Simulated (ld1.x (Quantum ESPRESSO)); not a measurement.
# Pseudopotential generation for tin (Sn): TM, LDA (PZ), scalar-relativistic.

The input file (ld1.x (Quantum ESPRESSO) 7.5):

```
&input
   title='Sn', zed=50., rel=1, dft='PZ', iswitch=3,
   config='[Kr] 4d10 5s2 5p1.5',
   nld=3, rlderiv=1.85, eminld=-12.0, emaxld=5.0, deld=0.04
 /
 &inputp
   pseudotype=2, tm=.true., lloc=-1, rcloc=1.45,
   nlcc=.true.,
   file_pseudopw='Sn.UPF', file_wfcaegen='ae.wfc', file_wfcncgen='nc.wfc', file_beta='beta', file_chi='chi'
 /
3
4S  1  0   2.00   0.00  1.15  1.15  0.0
4P  2  1   6.00   0.00  1.45  1.45  0.0
4D  3  2  10.00   0.00  1.70  1.70  0.0
 &test
   configts(1)='4s2 4p6 4d10 5s2 5p1.5'
 /
```

Command:

```bash
ld1.x < Sn.in > Sn.out
```

The program printed (shortened: banner, matrices, multipoles, cross overlaps and the repeated all-electron block are left out):

```
Program LD1 v.7.5
     --------------------------- All-electron run ----------------------------

     Sn
     scalar relativistic calculation

     atomic number is 50.00
     dft =PZ   lsd =0 sic =0 latt =0  beta=0.20 tr2=1.0E-14
     Exchange-correlation= PZ
                           (   1   1   0   0   0   0   0)
     mesh =1243 r(mesh) = 100.78374 a.u. xmin = -7.00 dx = 0.01250
     1 Ry =  13.60569312 eV, c = 137.03599908

     n l     nl                  e(Ry)          e(Ha)          e(eV)
     1 0     1S 1( 2.00)     -2130.2849     -1065.1424    -28984.0023
     2 0     2S 1( 2.00)      -321.9026      -160.9513     -4379.7077
     2 1     2P 1( 6.00)      -289.1778      -144.5889     -3934.4645
     3 0     3S 1( 2.00)       -62.3059       -31.1530      -847.7152
     3 1     3P 1( 6.00)       -51.6111       -25.8056      -702.2052
     4 0     4S 1( 2.00)       -10.1036        -5.0518      -137.4658
     4 1     4P 1( 6.00)        -6.8626        -3.4313       -93.3703
     3 2     3D 1(10.00)       -35.0966       -17.5483      -477.5132
     4 2     4D 1(10.00)        -2.1830        -1.0915       -29.7006
     5 0     5S 1( 2.00)        -1.0532        -0.5266       -14.3291
     5 1     5P 1( 1.50)        -0.5182        -0.2591        -7.0504

     final scf error:  6.5E-15 reached in  33 iterations

     Etot =  -12343.532181 Ry,   -6171.766090 Ha, -167942.310903 eV

     Ekin =   12884.447840 Ry,    6442.223920 Ha,  175301.843366 eV
     Encl =  -29846.082688 Ry,  -14923.041344 Ha, -406076.641973 eV
     Eh   =    4936.660532 Ry,    2468.330266 Ha,   67166.688249 eV
     Exc  =    -318.557864 Ry,    -159.278932 Ha,   -4334.200545 eV

     normalization and overlap integrals

     s(1S/1S) =  1.000000  <r> =   0.0291  <r2> =    0.0011  r(max) =   0.0188
     s(2S/2S) =  1.000000  <r> =   0.1256  <r2> =    0.0186  r(max) =   0.1068
     s(2P/2P) =  1.000000  <r> =   0.1096  <r2> =    0.0147  r(max) =   0.0853
     s(3S/3S) =  1.000000  <r> =   0.3399  <r2> =    0.1321  r(max) =   0.3090
     s(3P/3P) =  1.000000  <r> =   0.3381  <r2> =    0.1327  r(max) =   0.3013
     s(4S/4S) =  1.000000  <r> =   0.8183  <r2> =    0.7583  r(max) =   0.7412
     s(4P/4P) =  1.000000  <r> =   0.8858  <r2> =    0.8976  r(max) =   0.7890
     s(3D/3D) =  1.000000  <r> =   0.3148  <r2> =    0.1177  r(max) =   0.2498
     s(4D/4D) =  1.000000  <r> =   1.0999  <r2> =    1.4405  r(max) =   0.8829
     s(5S/5S) =  1.000000  <r> =   2.3412  <r2> =    6.2384  r(max) =   1.9897
     s(5P/5P) =  1.000000  <r> =   3.0267  <r2> =   10.5722  r(max) =   2.4608

     ------------------------ End of All-electron run ------------------------

     --------------------- Generating NC pseudopotential ---------------------

      Generating local potential from pseudized AE potential:
      Matching radius rcloc =   1.4500

      Local pseudo, rcloc= 1.438 Estimated cut-off energy=    11.97 Ry

      Computing core charge for nlcc:

       r > 0.53 : true rho core
       r < 0.53 : rho core = a sin(br)/r    a=  61.02  b=   5.08

      Integrated core pseudo-charge :  11.57

      Wfc   4S  rcut= 1.148  Using Troullier-Martins method

      Wfc   4P  rcut= 1.438  Using Troullier-Martins method

      Wfc   4D  rcut= 1.713  Using Troullier-Martins method

     ------------------- End of pseudopotential generation -------------------

     Computing logarithmic derivative in   1.85753
     Computing logarithmic derivative in   1.85753
     Computing the partial wave expansion
     R is outside the sphere for l=    0 j= 0.00
     R is outside the sphere for l=    1 j= 0.00
     R is outside the sphere for l=    2 j= 0.00

     ---------------------- Testing the pseudopotential ----------------------

     Sn
     scalar relativistic calculation

     atomic number is 50.00   valence charge is 22.00
     dft =PZ   lsd =0 sic =0 latt =0  beta=0.20 tr2=1.0E-14
     mesh =1243 r(mesh) = 100.78374 xmin = -7.00 dx = 0.01250

     n l     nl             e AE (Ry)        e PS (Ry)    De AE-PS (Ry)
     1 0     4S   1( 2.00)      -10.10355      -10.10357        0.00002
     2 1     4P   1( 6.00)       -6.86259       -6.86260        0.00000
     3 2     4D   1(10.00)       -2.18295       -2.18296        0.00001
     2 0     5S   1( 2.00)       -1.05317       -0.95935       -0.09382  !
     3 1     5P   1( 1.50)       -0.51819       -0.53809        0.01990  !

     eps = 6.1E-15  iter = 19

     Etot =  -12343.532181 Ry,   -6171.766090 Ha, -167942.310903 eV
     Etotps =  -454.949873 Ry,    -227.474937 Ha,   -6189.908365 eV

     Ekin =     151.825432 Ry,      75.912716 Ha,    2065.690238 eV
     Encl =    -859.887512 Ry,    -429.943756 Ha,  -11699.365606 eV
     Ehrt =     349.277432 Ry,     174.638716 Ha,    4752.161549 eV
     Ecxc =     -69.244024 Ry,     -34.622012 Ha,    -942.112948 eV
     (Ecc =     -28.475852 Ry,     -14.237926 Ha,    -387.433706 eV)
     Epseu=     -26.921201 Ry,     -13.460601 Ha,    -366.281600 eV

     ---------------------- End of pseudopotential test ----------------------
```

The potential misses its own reference levels by up to 1.3 eV, so it is not fit for use. ld1.x takes every shell without a wave as core, so the model core holds the 5p, 5s electrons as well and exchange and correlation see them twice. This cancels in the reference configuration, but the file is broken for other ones, and its errors say nothing about a proper core correction.

Generation and configuration tests took about 3.8 s on one core of a shared server CPU.

Transferability test of the new file with ld1.x, input:

```
&input
   title='Sn', zed=50., rel=1, dft='PZ', iswitch=2,
   config='[Kr] 4d10 5s2 5p1.5'
 /
 &test
   file_pseudo='Sn.UPF', nconf=10,
   configts(1)='4s2 4p6 4d10 5s2 5p1.5',
   configts(2)='4s2 4p6 4d10 5s2 5p2',
   configts(3)='4s2 4p6 4d10 5s2 5p1',
   configts(4)='4s2 4p6 4d10 5s2 5p0',
   configts(5)='4s2 4p6 4d10 5s1 5p0',
   configts(6)='4s2 4p6 4d9 5s2 5p2',
   configts(7)='4s2 4p6 4d10 5s1 5p3',
   configts(8)='4s2 4p6 4d10 5s2 5p2.3',
   configts(9)='4s2 4p6 4d10 5s2 5p1.5', lsdts(9)=1,
   configts(10)='4s2 4p6 4d10 5s2 5p2', lsdts(10)=1
 /
```

```bash
ld1.x < Sn.test.in > Sn.test.out
```

Pseudopotential blocks of its output, shortened (energy terms left out):

```
     ---------------------- Testing the pseudopotential ----------------------

     n l     nl             e AE (Ry)        e PS (Ry)    De AE-PS (Ry)
     1 0     4S   1( 2.00)      -10.10355      -10.10357        0.00002
     2 1     4P   1( 6.00)       -6.86259       -6.86260        0.00000
     3 2     4D   1(10.00)       -2.18295       -2.18296        0.00001
     2 0     5S   1( 2.00)       -1.05317       -0.95935       -0.09382  !
     3 1     5P   1( 1.50)       -0.51819       -0.53809        0.01990  !

     eps = 6.1E-15  iter = 19

     Etot =  -12343.532181 Ry,   -6171.766091 Ha, -167942.310911 eV
     Etotps =  -454.949874 Ry,    -227.474937 Ha,   -6189.908366 eV

     ---------------------- End of pseudopotential test ----------------------

          ---------------------- Testing the pseudopotential ----------------------

     n l     nl             e AE (Ry)        e PS (Ry)    De AE-PS (Ry)
     1 0     4S   1( 2.00)       -9.82320       -9.81170       -0.01151  !
     2 1     4P   1( 6.00)       -6.58226       -6.57108       -0.01118  !
     3 2     4D   1(10.00)       -1.90340       -1.89310       -0.01030  !
     2 0     5S   1( 2.00)       -0.79485       -0.69538       -0.09946  !
     3 1     5P   1( 2.00)       -0.28469       -0.29153        0.00684  !

     eps = 4.5E-15  iter = 22

     Etot =  -12343.731820 Ry,   -6171.865910 Ha, -167945.027140 eV
     Etotps =  -455.156179 Ry,    -227.578090 Ha,   -6192.715297 eV
     dEtot_ae =      -0.199639 Ry
     dEtot_ps =      -0.206306 Ry,   Delta E=       0.006666 Ry

     ---------------------- End of pseudopotential test ----------------------

          ---------------------- Testing the pseudopotential ----------------------

     n l     nl             e AE (Ry)        e PS (Ry)    De AE-PS (Ry)
     1 0     4S   1( 2.00)      -10.41561      -10.42783        0.01223  !
     2 1     4P   1( 6.00)       -7.17457       -7.18630        0.01174  !
     3 2     4D   1(10.00)       -2.49354       -2.50413        0.01059  !
     2 0     5S   1( 2.00)       -1.33488       -1.24676       -0.08812  !
     3 1     5P   1( 1.00)       -0.77361       -0.80833        0.03472  !

     eps = 7.3E-15  iter = 17

     Etot =  -12343.210118 Ry,   -6171.605059 Ha, -167937.929014 eV
     Etotps =  -454.614169 Ry,    -227.307085 Ha,   -6185.340876 eV
     dEtot_ae =       0.322063 Ry
     dEtot_ps =       0.335704 Ry,   Delta E=      -0.013641 Ry

     ---------------------- End of pseudopotential test ----------------------

          ---------------------- Testing the pseudopotential ----------------------

     n l     nl             e AE (Ry)        e PS (Ry)    De AE-PS (Ry)
     1 0     4S   1( 2.00)      -11.11615      -11.15512        0.03897  !
     2 1     4P   1( 6.00)       -7.87466       -7.91180        0.03714  !
     3 2     4D   1(10.00)       -3.18876       -3.22169        0.03294  !
     2 0     5S   1( 2.00)       -1.95023       -1.87618       -0.07405  !
     3 1     5P   1( 0.00)       -1.33277       -1.40511        0.07234  !

     eps = 8.1E-15  iter = 10

     Etot =  -12342.161717 Ry,   -6171.080858 Ha, -167923.664793 eV
     Etotps =  -453.513134 Ry,    -226.756567 Ha,   -6170.360523 eV
     dEtot_ae =       1.370464 Ry
     dEtot_ps =       1.436740 Ry,   Delta E=      -0.066276 Ry

     ---------------------- End of pseudopotential test ----------------------

          ---------------------- Testing the pseudopotential ----------------------

     n l     nl             e AE (Ry)        e PS (Ry)    De AE-PS (Ry)
     1 0     4S   1( 2.00)      -12.00469      -12.01005        0.00536  !
     2 1     4P   1( 6.00)       -8.76146       -8.76558        0.00412
     3 2     4D   1(10.00)       -4.06254       -4.06635        0.00381
     2 0     5S   1( 1.00)       -2.67965       -2.59448       -0.08518  !
     3 1     5P   1( 0.00)       -1.99607       -2.09043        0.09435  !

     eps = 7.9E-15  iter = 10

     Etot =  -12339.850130 Ry,   -6169.925065 Ha, -167892.214057 eV
     Etotps =  -451.281263 Ry,    -225.640632 Ha,   -6139.994381 eV
     dEtot_ae =       3.682051 Ry
     dEtot_ps =       3.668610 Ry,   Delta E=       0.013441 Ry

     ---------------------- End of pseudopotential test ----------------------

          ---------------------- Testing the pseudopotential ----------------------

     n l     nl             e AE (Ry)        e PS (Ry)    De AE-PS (Ry)
     1 0     4S   1( 2.00)      -10.94649      -10.93642       -0.01007  !
     2 1     4P   1( 6.00)       -7.68538       -7.67756       -0.00783  !
     3 2     4D   1( 9.00)       -2.94233       -2.93306       -0.00927  !
     2 0     5S   1( 2.00)       -1.50361       -1.37741       -0.12620  !
     3 1     5P   1( 2.00)       -0.88705       -0.91392        0.02687  !

     eps = 2.5E-15  iter = 16

     Etot =  -12341.323462 Ry,   -6170.661731 Ha, -167912.259751 eV
     Etotps =  -452.756470 Ry,    -226.378235 Ha,   -6160.065587 eV
     dEtot_ae =       2.208720 Ry
     dEtot_ps =       2.193404 Ry,   Delta E=       0.015316 Ry

     ---------------------- End of pseudopotential test ----------------------

          ---------------------- Testing the pseudopotential ----------------------

     n l     nl             e AE (Ry)        e PS (Ry)    De AE-PS (Ry)
     1 0     4S   1( 2.00)       -9.93561       -9.87610       -0.05950  !
     2 1     4P   1( 6.00)       -6.69419       -6.63658       -0.05761  !
     3 2     4D   1(10.00)       -2.01099       -1.95972       -0.05126  !
     2 0     5S   1( 1.00)       -0.85910       -0.73762       -0.12148  !
     3 1     5P   1( 3.00)       -0.32957       -0.32434       -0.00523  !

     eps = 6.3E-15  iter = 17

     Etot =  -12343.211848 Ry,   -6171.605924 Ha, -167937.952552 eV
     Etotps =  -454.747521 Ry,    -227.373760 Ha,   -6187.155218 eV
     dEtot_ae =       0.320333 Ry
     dEtot_ps =       0.202353 Ry,   Delta E=       0.117981 Ry

     ---------------------- End of pseudopotential test ----------------------

          ---------------------- Testing the pseudopotential ----------------------

     n l     nl             e AE (Ry)        e PS (Ry)    De AE-PS (Ry)
     1 0     4S   1( 2.00)       -9.67366       -9.65574       -0.01792  !
     2 1     4P   1( 6.00)       -6.43270       -6.41525       -0.01745  !
     3 2     4D   1(10.00)       -1.75406       -1.73787       -0.01619  !
     2 0     5S   1( 2.00)       -0.65434       -0.55143       -0.10291  !
     3 1     5P   1( 2.30)       -0.15792       -0.15782       -0.00010

     eps = 1.9E-15  iter = 21

     Etot =  -12343.797905 Ry,   -6171.898953 Ha, -167945.926273 eV
     Etotps =  -455.223274 Ry,    -227.611637 Ha,   -6193.628168 eV
     dEtot_ae =      -0.265724 Ry
     dEtot_ps =      -0.273400 Ry,   Delta E=       0.007676 Ry

     ---------------------- End of pseudopotential test ----------------------

          ---------------------- Testing the pseudopotential ----------------------

     n l     nl             e AE (Ry)        e PS (Ry)    De AE-PS (Ry)
     1 0     4S   1( 1.00)      -10.10068      -10.10304        0.00236
     2 1     4P   1( 3.00)       -6.86009       -6.86239        0.00230
     3 2     4D   1( 5.00)       -2.18347       -2.18499        0.00152
     2 0     5S   1( 1.00)       -1.07607       -0.97810       -0.09797  !
     3 1     5P   1( 1.50)       -0.54238       -0.55605        0.01367  !
     1 0     4S   2( 1.00)      -10.09678      -10.09799        0.00121
     2 1     4P   2( 3.00)       -6.85553       -6.85673        0.00120
     3 2     4D   2( 5.00)       -2.17290       -2.17490        0.00200
     2 0     5S   2( 1.00)       -1.01844       -0.93435       -0.08410  !
     3 1     5P   2( 0.00)       -0.48138       -0.51434        0.03296  !

     eps = 7.1E-15  iter = 23

     Etot =  -12343.554507 Ry,   -6171.777253 Ha, -167942.614664 eV
     Etotps =  -454.965459 Ry,    -227.482730 Ha,   -6190.120419 eV
     dEtot_ae =      -0.022325 Ry
     dEtot_ps =      -0.015586 Ry,   Delta E=      -0.006740 Ry

     ---------------------- End of pseudopotential test ----------------------

          ---------------------- Testing the pseudopotential ----------------------

     n l     nl             e AE (Ry)        e PS (Ry)    De AE-PS (Ry)
     1 0     4S   1( 1.00)       -9.81600       -9.80857       -0.00744  !
     2 1     4P   1( 3.00)       -6.57549       -6.56833       -0.00715  !
     3 2     4D   1( 5.00)       -1.90024       -1.89307       -0.00716  !
     2 0     5S   1( 1.00)       -0.81891       -0.71621       -0.10271  !
     3 1     5P   1( 2.00)       -0.31028       -0.31145        0.00117
     1 0     4S   2( 1.00)       -9.81146       -9.80261       -0.00885  !
     2 1     4P   2( 3.00)       -6.57018       -6.56166       -0.00852  !
     3 2     4D   2( 5.00)       -1.88781       -1.88106       -0.00674  !
     2 0     5S   2( 1.00)       -0.74975       -0.66270       -0.08705  !
     3 1     5P   2( 0.00)       -0.23806       -0.26084        0.02278  !

     eps = 7.8E-15  iter = 18

     Etot =  -12343.766725 Ry,   -6171.883363 Ha, -167945.502045 eV
     Etotps =  -455.181330 Ry,    -227.590665 Ha,   -6193.057489 eV
     dEtot_ae =      -0.234544 Ry
     dEtot_ps =      -0.231456 Ry,   Delta E=      -0.003088 Ry

     ---------------------- End of pseudopotential test ----------------------
```
